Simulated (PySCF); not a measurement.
# Es (einsteinium, neutral) across methods

[Rn] 5f11 6d2, one real determinant (an excited configuration). All numbers are calculated (PySCF 2.14, scalar relativity by spin-free X2C-1e, in cc-pVDZ-X2C).

| method | E (hartree) | mean ε 5f α (eV) | mean ε 5f β (eV) | mean ε 6d α (eV) | Σ⟨r²⟩ (bohr²) | ⟨S²⟩ |
| --- | --- | --- | --- | --- | --- | --- |
| r2SCAN | -33827.85 | -3.988 | -2.468 | -0.873 | 86.14 | 8.753 |
| LDA | -33809.67 | -4.117 | -2.518 | -0.833 | 86.57 | 8.750 |
| UHF | -33818.30634 | -11.481 | -9.067 | -2.683 | 86.60 | 8.754 |
| PBE | -33829.25 | -3.988 | -2.476 | -0.814 | 87.14 | 8.751 |

(1) Estimate the same row for PBE0.

⟨L²⟩ = 46.02 against 90 for a pure M term, so this real determinant mixes terms. Spin-orbit coupling, absent here, splits the open shell strongly.

## Answers

(1) E (hartree) = -33828.08; mean ε 5f α (eV) = -5.999; mean ε 5f β (eV) = -4.278; mean ε 6d α (eV) = -1.369; Σ⟨r²⟩ (bohr²) = 86.41; ⟨S²⟩ = 8.751.
